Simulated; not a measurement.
Two structures of CH₇Cl₂FSi₂, singlet, reached by relaxing down either side of one saddle point (PBE0-D4/def2-TZVP). Energies are electronic, without zero-point energy. Program: an electronic-structure code. Basis: def2-TZVPP and def2-QZVPP. Cores are frozen in the correlated methods. Extrapolation: Hartree–Fock as exp(−7.88 √X), correlation as X^−2.97. First:

```
13
angstrom
Si -0.7882 -0.1445 -0.7366
Si 0.4605 -1.6821 0.5118
Cl -1.1963 -1.0769 -2.5282
Cl -2.5641 0.1282 0.2666
C -0.0082 1.4970 -1.0729
H 0.6704 0.4725 2.3294
F 0.7984 1.3840 2.2230
H 0.5580 -1.2458 1.9413
H -0.2207 -3.0000 0.5065
H 1.8437 -1.8134 -0.0137
H 0.9159 1.3635 -1.6403
H -0.6910 2.1188 -1.6562
H 0.2214 1.9986 -0.1307
```

Second:

```json
{"atom": "Si1", "x (Å)": "-1.1096", "y (Å)": "1.1229", "z (Å)": "-0.3624"}
{"atom": "Si2", "x (Å)": "1.2293", "y (Å)": "-2.6781", "z (Å)": "1.3404"}
{"atom": "Cl3", "x (Å)": "-0.8584", "y (Å)": "-0.7298", "z (Å)": "-1.1668"}
{"atom": "Cl4", "x (Å)": "-3.0997", "y (Å)": "1.4906", "z (Å)": "-0.1663"}
{"atom": "C5", "x (Å)": "-0.2777", "y (Å)": "2.4111", "z (Å)": "-1.3716"}
{"atom": "H6", "x (Å)": "1.0036", "y (Å)": "-1.3438", "z (Å)": "1.9484"}
{"atom": "F7", "x (Å)": "-0.4939", "y (Å)": "1.0855", "z (Å)": "1.0982"}
{"atom": "H8", "x (Å)": "2.0407", "y (Å)": "-3.5133", "z (Å)": "2.2640"}
{"atom": "H9", "x (Å)": "-0.0735", "y (Å)": "-3.3453", "z (Å)": "1.0937"}
{"atom": "H10", "x (Å)": "1.9593", "y (Å)": "-2.5246", "z (Å)": "0.0561"}
{"atom": "H11", "x (Å)": "0.7901", "y (Å)": "2.1946", "z (Å)": "-1.4478"}
{"atom": "H12", "x (Å)": "-0.7023", "y (Å)": "2.4385", "z (Å)": "-2.3766"}
{"atom": "H13", "x (Å)": "-0.4081", "y (Å)": "3.3917", "z (Å)": "-0.9089"}
```

**Question.** Which bonds change from the first to the second?

**Answer.** CH₆Cl₂Si₂ ([CH3][Si]([SiH3])([Cl])[Cl]) + HF → CH₃Cl₂FSi ([CH3][Si]([F])([Cl])[Cl]) + SiH₄; bonds formed: Si1–F7, Si2–H6; bonds broken: Si1–Si2, H6–F7.

**Question.** Give the saddle point's structure and its height above each. (To be estimated.)

**Answer.** The calculation gives: 1.754 eV above the first and 3.233 eV above the second (CCSD(T) at an estimated basis limit (MP2 extrapolated from triple and quadruple zeta, plus CCSD(T) − MP2 in triple zeta)).
```xyz
13
angstrom
Si -0.6690 0.2884 -0.1442
Si 0.6760 -1.7828 0.7486
Cl -0.8799 -1.0758 -1.7549
Cl -2.5939 0.3664 0.5314
C 0.0228 1.7532 -1.0315
H 0.3028 -0.1134 1.2727
F -0.0144 1.0111 1.5392
H 1.3690 -1.8326 2.0712
H -0.4115 -2.7815 0.7292
H 1.6777 -1.9485 -0.3257
H 1.0862 1.5885 -1.2279
H -0.4835 1.8781 -1.9897
H -0.0824 2.6489 -0.4182
```

T1 diagnostic: at most 0.013.

Labels in which every atom is bracketed show which atoms are joined, not bond orders.

For scale, one of the runs: CCSD(T)/def2-TZVPP, 328 basis functions, launched by `dft run in.yaml --threads 4 --pin off --events-out ev --progress --plain --max-ram 66560MiB --backend cuda --devices 0, --max-vram 37GiB`. Time: 9.5 s of wall clock on 4 CPU threads of an AMD EPYC 7R13 and a share of one NVIDIA H100; the host was shared. Peak host memory: 0.84 GiB.
